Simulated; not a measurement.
Values are calculated unless marked as measured or tabulated.
Ra, configuration [Rn] 7s1 7p1 (not the ground configuration).

Code: a radial shooting solver on a logarithmic mesh with Libxc functionals. Model: Dirac Kohn-Sham, PBE, spin-unpolarised, spherical densities, finite nucleus; open shells fill j = l - 1/2 first; Fermi nuclear charge, rms radius 5.7211 fm.

Energy parts (Ry):
| part | energy |
|---|---|
| total | -50077.2952 |
| kinetic | 59919.4041 |
| electron-nucleus | -128007.7991 |
| Hartree | 18894.0748 |
| exchange-correlation | -882.9749 |

Orbitals (lengths in bohr, moments of r in powers of bohr; r(max) is where P^2 peaks; r(90%) holds 90 % of the orbital's charge):
orbital	occ.	eigenvalue (Ry)	r(max)	r(90%)
1s1/2	2	-7636.590	0.008784	0.0269
2s1/2	2	-1402.169	0.05190	0.0954
2p1/2	2	-1351.098	0.03743	0.0829
2p3/2	4	-1125.093	0.04586	0.0957
3s1/2	2	-347.8057	0.1462	0.232
3p1/2	2	-324.3921	0.1357	0.224
3p3/2	4	-272.9489	0.1525	0.248
3d3/2	4	-234.8850	0.1177	0.223
3d5/2	6	-224.2155	0.1223	0.229
4s1/2	2	-85.36134	0.3265	0.493
4p1/2	2	-74.91831	0.3229	0.497
4p3/2	4	-61.82299	0.3561	0.547
4d3/2	4	-44.91489	0.3450	0.561
4d5/2	6	-42.48189	0.3548	0.576
4f5/2	6	-20.35217	0.3059	0.602
4f7/2	8	-19.74727	0.3103	0.610
5s1/2	2	-17.79478	0.6901	1.04
5p1/2	2	-13.90643	0.7143	1.10
5p3/2	4	-11.03536	0.7868	1.21
5d3/2	4	-5.37884	0.8678	1.44
5d5/2	6	-4.97113	0.8930	1.48
6s1/2	2	-2.62835	1.522	2.39
6p1/2	2	-1.59992	1.689	2.77
6p3/2	4	-1.18427	1.895	3.15
7s1/2	1	-0.28196	4.042	6.82
7p1/2	1	-0.13024	5.211	8.98
7p3/2	0	-0.10042	5.834	10.1

The highest occupied level is 7p1/2 at -1.772 eV. The electron density at the nucleus is 4.434e+06 e/bohr^3.

Cost: the calculation behind this took 0.2 s of wall time on one thread (processor not recorded).
